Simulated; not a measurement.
Consider the formal exchange of groups at the Si–O bond: `O[Si](O)(O)O[SiH2]F` + `CF` → `FC[SiH2]F` + `O[Si](O)(O)O`.

Program: an electronic-structure code. Geometries: PBE0-D4/def2-TZVP. ΔE: electronic, gas phase. CCSD(T)/CBS adds triple-zeta CCSD(T) − MP2 to the extrapolated MP2 energy (def2 sets, frozen cores). This one scheme is used for every species. DFT in def2-TZVPP. B3LYP here is the variant with VWN-RPA as its local correlation; programs differ in this. Each species was taken in one conformer, which may not be the lowest.

```json
{"level": "B3LYP-D4", "ΔE (kJ/mol)": "149.7", "difference from CCSD(T)/CBS": "0.4"}
{"level": "r2SCANh-D4", "ΔE (kJ/mol)": "146.7", "difference from CCSD(T)/CBS": "-2.6"}
{"level": "B2PLYP", "ΔE (kJ/mol)": "149.3", "difference from CCSD(T)/CBS": "0.0"}
{"level": "PBE", "ΔE (kJ/mol)": "127.9", "difference from CCSD(T)/CBS": "-21.4"}
{"level": "B3LYP", "ΔE (kJ/mol)": "144.9", "difference from CCSD(T)/CBS": "-4.4"}
{"level": "r2SCAN0", "ΔE (kJ/mol)": "147.7", "difference from CCSD(T)/CBS": "-1.6"}
{"level": "BHLYP", "ΔE (kJ/mol)": "155.3", "difference from CCSD(T)/CBS": "6.0"}
{"level": "CCSD(T)/def2-SVP", "ΔE (kJ/mol)": "147.9", "difference from CCSD(T)/CBS": "-1.4"}
{"level": "MP2/def2-QZVPP", "ΔE (kJ/mol)": "153.4", "difference from CCSD(T)/CBS": "4.1"}
{"level": "SCS-MP2/def2-QZVPP", "ΔE (kJ/mol)": "155.5", "difference from CCSD(T)/CBS": "6.2"}
{"level": "CCSD(T)/CBS", "ΔE (kJ/mol)": "149.3", "difference from CCSD(T)/CBS": "0"}
```

Largest T1 diagnostic among the species: 0.012.

In def2-TZVPP, CCSD(T) changes the Hartree–Fock value by −18.4 kJ/mol (the triples alone add −2.3 kJ/mol) and MP2 changes it by −15.4 kJ/mol. From BLYP to BHLYP (50 % exact exchange), in def2-TZVPP and without D4, ΔE moves by +16.9 kJ/mol. The D4 term adds +4.8 kJ/mol with B3LYP and +3.1 kJ/mol with PBE0; it sums over pairs of atoms, weighted by their polarisabilities, and B3LYP, whose exchange is more repulsive, gets the larger term.

CCSD(T)/CBS has its own doubt, a few kJ/mol and more with outer-core shells, so smaller differences from it don't rank the levels.

Wall times of runs on species here (5 to 12 atoms): PBE0-D4/def2-TZVPP single point (4 runs), 0.55 to 20 s each on 2 threads, plus one NVIDIA H100 GPU for one of the runs; r2SCANh-D4/def2-TZVPP single point (4 runs), 1.2 to 18 s each on 2 threads, plus one NVIDIA H100 GPU for one of the runs; CCSD(T)/def2-TZVPP single point (4 runs), 1.5 to 78 s each on 2 threads, plus one NVIDIA H100 GPU for 2 of the runs; PBE0-D4/def2-TZVP vibrational analysis (3 runs), 7.5 s to 4.1 min each on 2 threads. The processor was Arm Neoverse V1 (where recorded). Some hosts and some GPUs were shared with other jobs. The program was a development build.
